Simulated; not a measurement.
The gradient vanishes at this geometry of CHF2.

```xyz
4

C      0.0879     0.0000     0.0000
H      1.1695     0.0000     0.0000
F     -0.6287     1.1215     0.0000
F     -0.6287    -1.1215     0.0000
```
Charge 0, spin multiplicity 2.

Minimum or saddle, according to PBE-D3(BJ)/def2-TZVP, unrestricted as run?

First-order saddle, 876i cm⁻¹. Vibrational wavenumbers (cm⁻¹): 876i, 524, 1146, 1168, 1304, 3246. The lowest imaginary mode moves mainly H2. Stepping along it and relaxing lowers the energy by 6.20 kcal/mol: the bonds are kept, in a shape that is pyramidal, angles summing to 339° (that point against this one: sorted bond angles differing by up to 9°), and the point group is then Cs (minimum). The finite-difference Hessian keeps the D3 coordination weights fixed. At the final point <S²> = 0.75.
